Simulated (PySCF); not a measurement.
One of the candidates below gave these computed data.

All candidates are C3H12Si4.

* 1H NMR: chemical shifts (computed TMS as zero) by class: 4.69 (1 H), 3.54 (3 H), 3.46 (1 H), 3.41 (1 H), 3.33 (1 H), 3.30 (1 H), 2.03 (1 H), 0.39 (3 H) ppm [GIAO PBE0/pcSseg-1]
* NMR, other nuclei: isotropic shieldings of nuclei other than C and H, by class: 412 (1 Si), 465 (1 Si), 469 (1 Si), 484 (1 Si) ppm [GIAO PBE0/pcSseg-1]
* Dipole: 0.51 D [PBE0/pcSseg-1]
* 13C NMR: chemical shifts (computed TMS as zero) by class: 105.9 (1 C), 88.7 (1 C), -2.5 (1 C) ppm [GIAO PBE0/pcSseg-1]
* Rotational structure: rotational constants A, B, C: 2.892, 0.405, 0.371 GHz [GFN2-xTB]

The electronic properties come from PySCF, for the isolated species, density fitting. Levels stand in brackets. One conformer (not necessarily the lowest) at the GFN2-xTB geometry, without solvent, vibrations or thermal averaging. GFN2-xTB frequencies show an imaginary mode (22i cm⁻¹), so this geometry is no minimum at that level. NMR classes are plain means over equivalent atoms (diastereotopic ones count apart unless rotation or inversion swaps them), as if these changed places fast.

Question: Which candidate is it?
A. `C1CC12[SiH2][SiH2][SiH2][SiH2]2`
B. `C#C[Si@@H](C)[SiH]([SiH3])[SiH3]`
C. `C#C[SiH2][Si@H]([SiH3])[SiH2]C`
D. `[SiH3][SiH]([SiH3])[SiH2]C1C=C1`
E. `C#C[Si@H](C)[SiH2][SiH2][SiH3]`

Answer: E. It is `C#C[Si@H](C)[SiH2][SiH2][SiH3]`. Numbering: `[CH:1]#[C:2][Si@H:3]([CH3:4])[SiH2:5][SiH2:6][SiH3:7]`. Its formula, C3H12Si4, gives 2 degrees of unsaturation: 0 rings and 2 π bonds in the structure found. 3 carbons fall into 3 classes; from least to most shielded: terminal alkyne carbon [C1] (105.9 ppm), alkyne carbon [C2] (88.7 ppm), Si-methyl carbon [C4] (-2.5 ppm). Hydrogen classes from least to most shielded: 1 H on an SiH silicon, Si3 (4.69 ppm), 3 H on an SiH3 silicon, Si7 (3.54 ppm), 1 H on an SiH2 silicon, Si5 (3.46 ppm), 1 H on an SiH2 silicon, Si5 (3.41 ppm), 1 H on an SiH2 silicon, Si6 (3.33 ppm), 1 H on an SiH2 silicon, Si6 (3.30 ppm), 1 H on a terminal alkyne carbon, C1 (2.03 ppm), 3 H on an Si-methyl carbon, C4 (0.39 ppm, a mean of values up to 0.6 ppm apart in this geometry). The other shieldings belong to: 412 ppm, SiH silicon [Si3]; 465 ppm, SiH3 silicon [Si7]; 469 ppm, SiH2 silicon [Si5]; 484 ppm, SiH2 silicon [Si6]. The optimised geometry has point group C1 and is an asymmetric top.

The others, at the same levels:
- `[SiH3][SiH]([SiH3])[SiH2]C1C=C1` fails: it has 2 carbon classes against 3; its computed 13C shifts are 123.3 (2 C), 4.3 (1 C) ppm, 1H shifts are 7.40 (2 H), 4.38 (2 H), 3.48 (6 H), 2.83 (1 H), 1.09 (1 H) ppm and rotational constant A is 1.628 GHz (against 2.892 GHz).
- `C#C[Si@@H](C)[SiH]([SiH3])[SiH3]` fails: its computed 1H shifts are 4.81 (1 H), 3.63 (3 H), 3.60 (3 H), 3.17 (1 H), 2.02 (1 H), 0.44 (3 H) ppm, rotational constant A is 1.161 GHz (against 2.892 GHz) and smallest rotational constant is 0.647 GHz (against 0.371 GHz).
- `C#C[SiH2][Si@H]([SiH3])[SiH2]C` fails: its computed 1H shifts are 4.52 (1 H), 4.43 (1 H), 4.20 (1 H), 4.14 (1 H), 3.48 (3 H), 3.38 (1 H), 1.99 (1 H), 0.51 (3 H) ppm, rotational constant A is 1.259 GHz (against 2.892 GHz) and smallest rotational constant is 0.516 GHz (against 0.371 GHz).
- `C1CC12[SiH2][SiH2][SiH2][SiH2]2` fails: it has 2 carbon classes against 3; its computed 13C shifts are 15.0 (2 C), -8.7 (1 C) ppm, 1H shifts are 3.88 (4 H), 3.54 (4 H), 0.82 (4 H) ppm and rotational constant A is 1.623 GHz (against 2.892 GHz).

Each candidate is one conformer, not necessarily the lowest. Dipoles, sizes and rotational constants follow the conformer. The torsions of the flexible species, by atom-mapped SMILES:
- `[CH:1]#[C:2][Si@H:3]([CH3:4])[SiH2:5][SiH2:6][SiH3:7]`: C2–Si3–Si5–Si6 -169°, Si3–Si5–Si6–Si7 177°
- `[SiH3:1][SiH:2]([SiH3:3])[SiH2:4][CH:5]1[CH:6]=[CH:7]1`: Si1–Si2–Si4–C5 -48°, Si2–Si4–C5–C6 30°
- `[CH:1]#[C:2][Si@@H:3]([CH3:4])[SiH:5]([SiH3:6])[SiH3:7]`: C2–Si3–Si5–Si6 -63°
- `[CH:1]#[C:2][SiH2:3][Si@H:4]([SiH3:5])[SiH2:6][CH3:7]`: C2–Si3–Si4–Si5 -174°, Si3–Si4–Si6–C7 -58°

The conformers of `C1CC12[SiH2][SiH2][SiH2][SiH2]2` aren't listed.

Timing: 5 timed runs behind this (PBE0/pcSseg-1 NMR shielding; inputs of 19 atoms) took 44 to 73 s of wall time each (median 58 s), on one thread of Arm Neoverse V1. The hosts were shared with other jobs, which can slow a run.
